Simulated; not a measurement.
CH3AlOS. Total charge 0; spin multiplicity 1. The bonds changed during the relaxation, so this is another structure than the one it started from.

```xyz
7

O     0.789    0.662   -0.457
C     0.564    0.859    0.770
S    -0.591   -0.064    1.570
Al   -0.466   -0.736   -0.713
H     1.135    1.637    1.287
H    -1.700   -0.236   -1.561
H     0.269   -2.123   -0.897
```

Question: List the harmonic frequencies (cm⁻¹, unscaled) at PBE0-D4/def2-TZVP. (Best estimate.)

Answer: The calculation gave: 241, 310, 402, 452, 516, 614, 631, 745, 928, 971, 1342, 1515, 1943, 1953, 3102.

Question: Is this a minimum?

Answer: Yes, all 15 modes are real.

Question: Give the ideal-gas thermochemistry at 298.15 K and 1 bar (rigid rotor, harmonic oscillator; point group Cs, symmetry number 1).

Answer: Zero-point energy 93.7 kJ/mol; H(298) − E = 109.4 kJ/mol; entropy 300.3 J/(mol·K), of which translation 165.0, rotation 106.5, vibration 28.8; G(298) − E = 19.8 kJ/mol.

Question: And at 400, 500, 600, 800 and 1000 K?

Answer: 
```tsv
T (K)	H − E (kJ/mol)	S (J/mol/K)	G − E (kJ/mol)
400	118.3	326.0	-12.1
500	128.3	348.3	-45.8
600	139.3	368.3	-81.7
800	163.3	402.8	-158.9
1000	189.3	431.8	-242.4
```

Question: Rotational constants (cm⁻¹)?

Answer: 0.2585, 0.1576, 0.1027.

Wall times of runs on this molecule (7 atoms): PBE0-D4/def2-TZVP relaxation, 14 s; PBE0-D4/def2-TZVP vibrational analysis, 51 s. They ran on 2 threads of Intel Xeon 6975P-C. The hosts were shared, so the times are rough. The program was a development build.
